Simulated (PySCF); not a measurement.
Compound: C₂H₇N₂Si₂ (doublet state).
Geometry (GFN2-xTB, Å), atoms numbered from 1 in this order:
```xyz
13
C2H7N2Si2 angstrom
C      3.5798    0.5369    0.1276
C      2.5802   -0.0978   -0.0760
Si     1.0329   -1.0568   -0.4115
N     -0.2553    0.0903   -0.3295
Si    -1.8729   -0.0570   -0.9367
N     -2.7696    1.1578   -0.1002
H      4.4571    1.0907    0.3061
H      0.8734   -2.0943    0.6202
H      1.0767   -1.6523   -1.7514
H     -0.0165    1.0081    0.0110
H     -2.2692   -1.4539   -0.7237
H     -2.7030    1.1938    0.9095
H     -3.7181    1.3351   -0.3855
```

The hyperfine couplings belong to this conformer and change with its torsions.

The species is `C#C[SiH2]N[SiH]N` [radical].

Computed, not measured: UKS B3LYP, pcH-1 on C H N Si, non-relativistic, mean-field spin-orbit, GIAO (PySCF). Geometry: GFN2-xTB, one conformer, isolated molecule. A GFN2-xTB geometry isn't a minimum of the functional, and hyperfine couplings can be far from their values at a DFT geometry, by a factor of two or more for some ions and for spin on atoms past the first row. Stability of the SCF solution: not tested.

The isotropic 29Si couplings are -642.6, +3.4 MHz. Assign them to Si3; Si5.

| site | a_iso (MHz) | ρ(0) (bohr⁻³) | position | distance from Si5 (Å) | spin population | largest \|T\| (MHz) |
| --- | --- | --- | --- | --- | --- | --- |
| Si3 | +3.4 | -0.0038 | 2 bonds from Si5 | 3.12 | 0.00 | 1.1 |
| Si5 | -642.6 | +0.7241 | largest spin population | 0.00 | +0.78 | 137.0 |

Match the computed a_iso(14N) values +40.3, +9.1 MHz with the sites N4; N6.

```
site  a_iso (MHz)  ρ(0) (bohr⁻³)         position  distance from Si5 (Å)  spin population  largest |T| (MHz)
  N4         +9.1        +0.0281  1 bond from Si5                   1.73            +0.08               11.1
  N6        +40.3        +0.1248  1 bond from Si5                   1.73            +0.01                3.9
```

The isotropic 1H couplings, averaged over equivalent nuclei, are +193.0, +25.7, -8.4, +3.3, -0.1 MHz. Assign them to H7; H8/H9; H10; H11; H12/H13.

```
   site  a_iso (MHz)  ρ(0) (bohr⁻³)          position  distance from Si5 (Å)  bound to  spin population there  largest |T| (MHz)
     H7         -0.1         0.0000  5 bonds from Si5                   6.55        C1                   0.00                0.6
  H8/H9         +3.3        +0.0007  3 bonds from Si5                   3.60       Si3                   0.00                2.7
    H10         -8.4        -0.0019  2 bonds from Si5                   2.34        N4                  +0.08                9.6
    H11       +193.0        +0.0432   1 bond from Si5                   1.47       Si5                  +0.78                7.5
H12/H13        +25.7        +0.0058  2 bonds from Si5                   2.38        N6                  +0.01                6.8
```

ρ(0) is the spin density at the nucleus and T the dipolar tensor; a_iso includes a spin–orbit part; entries for several nuclei are means. The Mulliken spin populations are largest on Si5 (+0.78), H11 (+0.09) and N4 (+0.08). Si5 is the only atom above +0.15. The angles at Si5 add up to 328.5°, so it is pyramidal.

Class means assume fast exchange of nuclei equivalent by connectivity; if that motion is slow, each nucleus keeps its own coupling. The 1H value of +25.7 MHz is a mean of couplings from -2.7 to 54.2 MHz in this one geometry, not an average over conformers.

The PySCF run behind this (13 atoms in its input) took 28 s of wall time on one thread of AMD EPYC 9R45, with a peak memory of 0.8 GiB. The host was shared with other jobs.
